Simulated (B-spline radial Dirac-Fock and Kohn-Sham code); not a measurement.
**The Pd-like isoelectronic sequence (46 electrons), Z = 88 to 110**

Calculated with a radial B-spline solver, using Dirac-Fock (average of configuration) total-energy differences with a finite nucleus, the Breit interaction including its frequency dependence, and self-energy and vacuum-polarisation corrections. Binding energies in eV, tabulated ground configurations ([Kr] 4d10 throughout). Electron correlation is not included.

```
  ion    2p3/2   3d3/2   3d5/2      4s  outermost level  NIST ionisation energy
Ra⁴²⁺  17313.0  5094.6  4949.7  2861.8   2207.7 (4d5/2)                2208 ± 4
Ac⁴³⁺  17803.0  5277.6  5124.6  2976.9   2297.7 (4d5/2)                2298 ± 4
Th⁴⁴⁺  18300.2  5463.9  5302.5  3094.6   2389.5 (4d5/2)                2390 ± 4
Pa⁴⁵⁺  18804.7  5653.5  5483.4  3215.1   2483.1 (4d5/2)                2483 ± 4
 U⁴⁶⁺  19316.5  5846.5  5667.3  3338.2   2578.3 (4d5/2)                2578 ± 4
Np⁴⁷⁺  19835.6  6042.8  5854.2  3464.3   2675.4 (4d5/2)                2675 ± 4
Pu⁴⁸⁺  20362.1  6242.5  6044.0  3593.2   2774.1 (4d5/2)                2774 ± 4
Am⁴⁹⁺  20895.8  6445.6  6236.9  3725.0   2874.6 (4d5/2)                2874 ± 4
Cm⁵⁰⁺  21436.9  6652.0  6432.7  3859.8   2976.8 (4d5/2)                2976 ± 4
Bk⁵¹⁺  21985.3  6861.8  6631.4  3997.7   3080.7 (4d5/2)                3080 ± 4
Cf⁵²⁺  22541.1  7075.0  6833.2  4138.5   3186.4 (4d5/2)                3186 ± 4
Es⁵³⁺  23104.3  7291.6  7038.0  4282.6   3293.8 (4d5/2)                3294 ± 5
Fm⁵⁴⁺  23674.9  7511.7  7245.7  4429.8   3403.0 (4d5/2)                3403 ± 5
Md⁵⁵⁺  24252.9  7735.2  7456.4  4580.3   3513.9 (4d5/2)                3513 ± 5
No⁵⁶⁺  24838.2  7962.1  7670.0  4734.2   3626.5 (4d5/2)                3627 ± 5
Lr⁵⁷⁺        ?       ?       ?       ?                ?                       ?
Rf⁵⁸⁺  26031.3  8426.2  8106.3  5052.2   3857.0 (4d5/2)                3857 ± 6
Db⁵⁹⁺  26639.0  8663.5  8328.8  5216.6   3974.9 (4d5/2)                3975 ± 7
Sg⁶⁰⁺  27254.1  8904.3  8554.4  5384.6   4094.5 (4d5/2)               4095 ± 10
Bh⁶¹⁺  27876.7  9148.5  8782.9  5556.4   4215.8 (4d5/2)               4216 ± 12
Hs⁶²⁺  28506.7  9396.3  9014.3  5732.1   4338.9 (4d5/2)               4339 ± 15
Mt⁶³⁺  29144.3  9647.6  9248.7  5911.5   4463.8 (4d5/2)               4464 ± 19
Ds⁶⁴⁺  29789.3  9902.3  9486.1  6095.1   4590.4 (4d5/2)               4590 ± 24
```

Question: Fill in the row of Lr⁵⁷⁺.

Answer: 2p3/2 25431.1, 3d3/2 8192.4, 3d5/2 7886.7, 4s 4891.4, outermost 3740.9 (4d5/2), NIST 3741 ± 6 eV.

NIST's values are for the lowest levels; a dash marks a value that is missing or belongs to another shell. Their kind here: theoretical.
